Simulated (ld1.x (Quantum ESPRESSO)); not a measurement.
americium: what ld1.x (Quantum ESPRESSO) 7.5 does with a changed input

Command:

```bash
ld1.x < Am.in > Am.out
```

Input:

```
&input
   title='Am', zed=95., rel=0, dft='REVPBE', iswitch=3,
   config='[Rn] 5f6 6d1 7s1 7p0',
   nld=3, rlderiv=4.10, eminld=-3.0, emaxld=5.0, deld=0.02
 /
 &inputp
   pseudotype=2, tm=.true., lloc=1,
   nlcc=.true., new_core_ps=.true., rcore=0.10,
   file_pseudopw='Am.UPF', file_wfcaegen='ae.wfc', file_wfcncgen='nc.wfc', file_beta='beta', file_chi='chi'
 /
3
7S  1  0   1.00   0.00  3.40  3.40  0.0
6D  3  2   1.00   0.00  2.15  2.15  0.0
7P  2  1   0.00   0.00  3.80  3.80  0.0
 &test
   configts(1)='6d1 7s1 7p0'
 /
```

Output (end):

```
     Etot =  -55399.766613 Ry,  -27699.883307 Ha, -753752.223623 eV

     Ekin =   55388.941518 Ry,   27694.470759 Ha,  753604.940704 eV
     Encl = -131368.133940 Ry,  -65684.066970 Ha,-1787354.516529 eV
     Eh   =   21497.048942 Ry,   10748.524471 Ha,  292482.250952 eV
     Exc  =    -917.623133 Ry,    -458.811567 Ha,  -12484.898751 eV

     normalization and overlap integrals

     s(1S/1S) =  1.000000  <r> =   0.0159  <r2> =    0.0003  r(max) =   0.0105
     s(2S/2S) =  1.000000  <r> =   0.0665  <r2> =    0.0052  r(max) =   0.0569
     s(2P/2P) =  1.000000  <r> =   0.0561  <r2> =    0.0038  r(max) =   0.0443
     s(3S/3S) =  1.000000  <r> =   0.1652  <r2> =    0.0311  r(max) =   0.1547
     s(3P/3P) =  1.000000  <r> =   0.1565  <r2> =    0.0283  r(max) =   0.1435
     s(4S/4S) =  1.000000  <r> =   0.3505  <r2> =    0.1381  r(max) =   0.3358
     s(4P/4P) =  1.000000  <r> =   0.3493  <r2> =    0.1381  r(max) =   0.3316
     s(3D/3D) =  1.000000  <r> =   0.1354  <r2> =    0.0213  r(max) =   0.1118
     s(5S/5S) =  1.000000  <r> =   0.7170  <r2> =    0.5735  r(max) =   0.6846
     s(5P/5P) =  1.000000  <r> =   0.7452  <r2> =    0.6223  r(max) =   0.7020
     s(4D/4D) =  1.000000  <r> =   0.3443  <r2> =    0.1360  r(max) =   0.3194
     s(6S/6S) =  1.000000  <r> =   1.6044  <r2> =    2.8724  r(max) =   1.4676
     s(5D/5D) =  1.000000  <r> =   0.8217  <r2> =    0.7653  r(max) =   0.7472
     s(4F/4F) =  1.000000  <r> =   0.3286  <r2> =    0.1255  r(max) =   0.2681
     s(6P/6P) =  1.000000  <r> =   1.8011  <r2> =    3.6445  r(max) =   1.6018
     s(5F/5F) =  1.000000  <r> =   1.1560  <r2> =    1.6086  r(max) =   0.9013
     s(6D/6D) =  1.000000  <r> =   2.6830  <r2> =    8.3967  r(max) =   2.1353
     s(7S/7S) =  1.000000  <r> =   4.1944  <r2> =   19.6748  r(max) =   3.7011
     s(7P/7P) =  1.000000  <r> =   5.1327  <r2> =   29.5173  r(max) =   4.4643

     ------------------------ End of All-electron run ------------------------

     --------------------- Generating NC pseudopotential ---------------------

      Generating local pot.: lloc=1, matching radius rcloc =   3.8000

      Computing core charge for nlcc:
     Message from routine find_qi:
     qmax not found

 %%%%%%%%%%%%%%%%%%%%%%%%%%%%%%%%%%%%%%%%%%%%%%%%%%%%%%%%%%%%%%%%%%%%%%%%%%%%%%
     Error in routine compute_phius (1):
     problems with find_qi
 %%%%%%%%%%%%%%%%%%%%%%%%%%%%%%%%%%%%%%%%%%%%%%%%%%%%%%%%%%%%%%%%%%%%%%%%%%%%%%

     stopping ...
```

This input was made by a single change from one that runs to its end. What was changed?

The change: rcore set to 0.10 bohr. The program stops during the generation: "compute_phius: problems with find_qi". Messages: qmax not found.

Run times: of two timed runs behind this (1 unconverged or failed), the shorter lasted 0.7 s of wall time and the longer 5.4 s, on one thread (processor not recorded).
